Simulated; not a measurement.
CHO2, charge +2, doublet, at a GFN2-xTB geometry of the parent state (a state made from the parent by changing its charge; the spin is typed, not shown lowest).

The input:
Input:
```yaml
crystal:
  periodic: [false, false, false]
  atoms:
    - {symbol: O, position_ang: [1.15623491, -0.01312691, 0.00983414]}
    - {symbol: C, position_ang: [-0.02457140, 0.19152173, 0.00045866]}
    - {symbol: O, position_ang: [-1.11548103, -0.30452915, -0.01059486]}
    - {symbol: H, position_ang: [-0.17860263, 1.39211811, 0.00333384]}
basis:
  gaussian:
    orbitals: 3-21G.json
hamiltonian:
  xc: {name: SVWN5}
total_charge: 2
magnetization: {spin_polarized: true, initial_magnetization: 1}
```
The basis file holds 3-21G in the JSON format of the Basis Set Exchange.

Problem. Predict the <S^2> from SVWN5/3-21G run with an electronic-structure code.

Solution. 0.759

Problem. Predict the number of basis functions from SVWN5/3-21G.

Solution. 29

Problem. What is the computed total energy (SVWN5/3-21G)?

Solution. -185.359359 Ha
